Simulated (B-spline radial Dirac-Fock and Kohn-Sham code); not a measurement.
# The M5-N45N45 Auger spectrum of Pu

System: the Pu atom in the configuration 1s2 2s2 2p6 3s2 3p6 3d10 4s2 4p6 4d10 4f14 5s2 5p6 5d10 5f6 6s2 6p6 6d2 (not the ground configuration).

Input of the calculation (task.json; shells as n, l, electrons):

```json
{"items": [{
  "Z": 94,
  "q": 0,
  "cfg": [[1, 0, 2], [2, 0, 2], [2, 1, 6], [3, 0, 2], [3, 1, 6], [3, 2, 10], [4, 0, 2], [4, 1, 6], [4, 2, 10], [4, 3, 14], [5, 0, 2], [5, 1, 6], [5, 2, 10], [5, 3, 6], [6, 0, 2], [6, 1, 6], [6, 2, 2]],
  "A": 244,
  "rrms": 5.8948,
  "do": ["binding", "quiet", "double"]
}]}
```

Command: `python xray_run.py task.json out`

These are calculated numbers from a B-spline atomic structure program; the model is Dirac-Fock energy differences between relaxed states, corrected for Breit and QED terms. The two-hole levels come from diagonalising the Coulomb interaction among the jj configurations; intensities are independent-particle Coulomb rates. Kinetic energies are from the vacuum level. No correlation. Open outer shells are spectators and are not coupled to the holes.

| kinetic energy (eV) | J | leading jj holes (weight) | leading LS term (weight) | intensity (%) |
| --- | --- | --- | --- | --- |
| 2028.4 | 0 | N4N4 (0.99) | ³P0 (0.51) | 0.2 |
| 2040.7 | 2 | N4N4 (1.00) | ³F2 (0.62) | 0.5 |
| 2083.5 | 4 | N4N5 (1.00) | ¹G4 (0.85) | 21.5 |
| 2084.3 | 1 | N4N5 (1.00) | ³P1 (1.00) | 6.3 |
| 2086.4 | 2 | N4N5 (1.00) | ³P2 (0.51) | 9.9 |
| 2091.2 | 3 | N4N5 (1.00) | ³F3 (1.00) | 10.4 |
| 2123.4 | 0 | N5N5 (0.99) | ¹S0 (0.51) | 5.6 |
| 2133.5 | 2 | N5N5 (1.00) | ¹D2 (0.49) | 18.9 |
| 2137.9 | 4 | N5N5 (1.00) | ³F4 (0.85) | 26.7 |

The strongest line, by its leading LS label ³F4, lies at 2137.9 eV. The mean weight of the leading component is 1.00 in jj and 0.70 in LS coupling, so jj labels describe these levels better.
